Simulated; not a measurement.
Nudged elastic band run: CuSi20H8F3

input.yaml

```yaml
crystal:
  lattice:
    - [7.67918, 0.0, 0.0]
    - [0.0, 7.67918, 0.0]
    - [0.0, 0.0, 19.79802]
  atoms:
    - { symbol: H, position: [0.409392, 0.0, 0.0505101] }
    - { symbol: H, position: [0.090608, 0.0, 0.0505101] }
    - { symbol: H, position: [0.909392, 0.0, 0.0505101] }
    - { symbol: H, position: [0.590608, 0.0, 0.0505101] }
    - { symbol: H, position: [0.409392, 0.5, 0.0505101] }
    - { symbol: H, position: [0.090608, 0.5, 0.0505101] }
    - { symbol: H, position: [0.909392, 0.5, 0.0505101] }
    - { symbol: H, position: [0.590608, 0.5, 0.0505101] }
    - { symbol: Si, position: [0.25, 0.0, 0.0942266] }
    - { symbol: Si, position: [0.75, 0.0, 0.0942266] }
    - { symbol: Si, position: [0.25, 0.5, 0.0942266] }
    - { symbol: Si, position: [0.75, 0.5, 0.0942266] }
    - { symbol: Si, position: [0.24993915, 0.24984249, 0.1597327] }
    - { symbol: Si, position: [0.74627922, 0.25007772, 0.15906342] }
    - { symbol: Si, position: [0.25086684, 0.74935184, 0.16419221] }
    - { symbol: Si, position: [0.75080642, 0.75053603, 0.16469391] }
    - { symbol: Si, position: [-0.00342123, 0.25144384, 0.22388145] }
    - { symbol: Si, position: [0.49949788, 0.24538223, 0.22718836] }
    - { symbol: Si, position: [0.00186644, 0.75086364, 0.23442718] }
    - { symbol: Si, position: [0.50025802, 0.74725799, 0.23491883] }
    - { symbol: Si, position: [0.01531967, 0.013589, 0.29624676] }
    - { symbol: Si, position: [0.49866095, 0.0042089, 0.30097784] }
    - { symbol: Si, position: [0.00174293, 0.48950914, 0.2980508] }
    - { symbol: Si, position: [0.50136804, 0.48784494, 0.29933627] }
    - { symbol: Si, position: [0.25986667, 0.0935455, 0.36511696] }
    - { symbol: Si, position: [0.75798858, 0.08875077, 0.35382602] }
    - { symbol: Si, position: [0.25094378, 0.40324754, 0.35857536] }
    - { symbol: Si, position: [0.75285479, 0.40417515, 0.35799404] }
    - { symbol: F, position: [0.77528531, 0.01152676, 0.43437094] }
    - { symbol: F, position: [0.24612627, 0.48726514, 0.43381482] }
    - { symbol: F, position: [0.75429393, 0.46905535, 0.43597622] }
    - { symbol: Cu, position: [0.04485275, 1.00062224, 0.42529024] }
basis:
  ecutwfc: 420.0
kpoints:
  mp_grid: { grid: [2, 2, 1] }
hamiltonian:
  xc: pbesol
  pseudopotentials: { kind: paw, paw: { folder: soft_1 } }
scf:
  occupations: { method: fermi_dirac, width: 0.02 }
  lower_state_search: "off"
neb:
  images: 3
  f_tol: 0.05
  initial_path: linear
  max_iterations: 66
  constraints: [{ sites: [0, 1, 2, 3, 4, 5, 6, 7, 8, 9, 10, 11] }]
  final_atoms:
    - { symbol: H, position: [0.40939201, 0.0, 0.0505101] }
    - { symbol: H, position: [0.09060797, 0.0, 0.0505101] }
    - { symbol: H, position: [0.90939198, 0.0, 0.0505101] }
    - { symbol: H, position: [0.59060795, 0.0, 0.0505101] }
    - { symbol: H, position: [0.40939201, 0.49999998, 0.0505101] }
    - { symbol: H, position: [0.09060797, 0.49999998, 0.0505101] }
    - { symbol: H, position: [0.90939198, 0.49999998, 0.0505101] }
    - { symbol: H, position: [0.59060795, 0.49999998, 0.0505101] }
    - { symbol: Si, position: [0.24999999, 0.0, 0.09422659] }
    - { symbol: Si, position: [0.74999997, 0.0, 0.09422659] }
    - { symbol: Si, position: [0.24999999, 0.49999998, 0.09422659] }
    - { symbol: Si, position: [0.74999997, 0.49999998, 0.09422659] }
    - { symbol: Si, position: [0.25002448, 0.24985292, 0.15971418] }
    - { symbol: Si, position: [0.75363641, 0.25007951, 0.15904894] }
    - { symbol: Si, position: [0.24913976, 0.74937668, 0.16418031] }
    - { symbol: Si, position: [0.74916406, 0.75053669, 0.16467502] }
    - { symbol: Si, position: [0.00044646, 0.24527736, 0.22715102] }
    - { symbol: Si, position: [0.50333924, 0.25163507, 0.22385657] }
    - { symbol: Si, position: [-0.00029482, 0.74718718, 0.23487777] }
    - { symbol: Si, position: [0.49813166, 0.75095118, 0.23440302] }
    - { symbol: Si, position: [0.00139381, 0.00406845, 0.30093166] }
    - { symbol: Si, position: [0.4846916, 0.0137221, 0.29615895] }
    - { symbol: Si, position: [-0.00142024, 0.48779324, 0.29926194] }
    - { symbol: Si, position: [0.49819542, 0.48967419, 0.2980543] }
    - { symbol: Si, position: [0.24021125, 0.09358971, 0.3649592] }
    - { symbol: Si, position: [0.74207649, 0.08873808, 0.35365024] }
    - { symbol: Si, position: [0.24894503, 0.40320543, 0.35848473] }
    - { symbol: Si, position: [0.74710164, 0.40409269, 0.35791751] }
    - { symbol: F, position: [0.72520762, 0.01182216, 0.43431042] }
    - { symbol: F, position: [0.25298137, 0.4866012, 0.43381819] }
    - { symbol: F, position: [0.7461468, 0.46775205, 0.43604524] }
    - { symbol: Cu, position: [0.45540251, 1.00107949, 0.42552115] }
  order_check: true
```

Command:

```bash
$ dft run input.yaml --threads 2 --pin off --max-ram 5120MiB --backend cpu --events-out ev --progress --plain --runs-dir out
```

Output, in part (warnings, iteration lines):

```
NEB end point (image 0): max|allowed force component| = 2.498e-2 eV/Å (the criterion of neb.relax_end_points is 1.000e-2)
NEB end point (image 4): max|allowed force component| = 1.175e-2 eV/Å (the criterion of neb.relax_end_points is 1.000e-2)
NEB iter   1: max|band force component| = 3.628e1 eV/Å  barrier→ = 10.2076 eV  barrier← = 10.2076 eV  Δτ_max = 0.2000 Å  (61 SCF iters)
NEB iter   2: max|band force component| = 1.420e1 eV/Å  barrier→ = 3.0163 eV  barrier← = 3.0163 eV  Δτ_max = 0.2000 Å  (30 SCF iters)
NEB iter   3: max|band force component| = 6.818e0 eV/Å  barrier→ = 1.1111 eV  barrier← = 1.1111 eV  Δτ_max = 0.1986 Å  (30 SCF iters)
NEB iter   4: max|band force component| = 2.539e0 eV/Å  barrier→ = 0.3373 eV  barrier← = 0.3373 eV  Δτ_max = 0.2000 Å  (30 SCF iters)
NEB iter   5: max|band force component| = 7.413e-1 eV/Å  barrier→ = 0.1394 eV  barrier← = 0.1394 eV  Δτ_max = 0.1777 Å  (29 SCF iters)
NEB iter   6: max|band force component| = 2.979e-1 eV/Å  barrier→ = 0.0980 eV  barrier← = 0.0980 eV  CI = image 1  Δτ_max = 0.0787 Å  (27 SCF iters)
NEB iter   7: max|band force component| = 1.831e-1 eV/Å  barrier→ = 0.0980 eV  barrier← = 0.0980 eV  CI = image 1  Δτ_max = 0.0416 Å  (24 SCF iters)
NEB iter   8: max|band force component| = 4.397e-2 eV/Å  barrier→ = 0.0974 eV  barrier← = 0.0974 eV  CI = image 1  CI's point: of a kind that is not told: the force calls were inconclusive, a negative curvature could not be distinguished from the path's own, the only one lies far off the path, or fixed occupations may fill a level only in part  Δτ_max = 0.0000 Å  (316 SCF iters)
```

It converged. The profile has 2 maxima (images 1, 3) with wells between them (image 2): this band takes more than one step, which may be the mechanism or a detour left from its start path. By the program's own check the climbing image is of a kind that is not told: the force calls were inconclusive, a negative curvature could not be distinguished from the path's own, the only one lies far off the path, or fixed occupations may fill a level only in part (lowest curvatures found: -0.32 and 0.28 eV/Å²). Limits of this set-up: thin slab, slab without dipole correction, PAW files made for another functional.

Final band (atoms are numbered from 1 in the order of the input):

| image | path coordinate (Å) | energy (eV) | Si21–Cu32 (Å) | Si22–Cu32 (Å) |
| --- | --- | --- | --- | --- |
| 0 | 0.00 | 0.000 | 2.57 | 4.27 |
| 1 | 0.84 | 0.097 | 3.21 | 4.12 |
| 2 | 1.78 | 0.052 | 3.73 | 3.78 |
| 3 | 2.73 | 0.095 | 4.08 | 3.29 |
| 4 | 3.67 | 0.000 | 4.27 | 2.57 |

Run time: 17 min on 2 threads of Arm Neoverse V1, with other jobs on the host, peak memory 2.8 GiB.
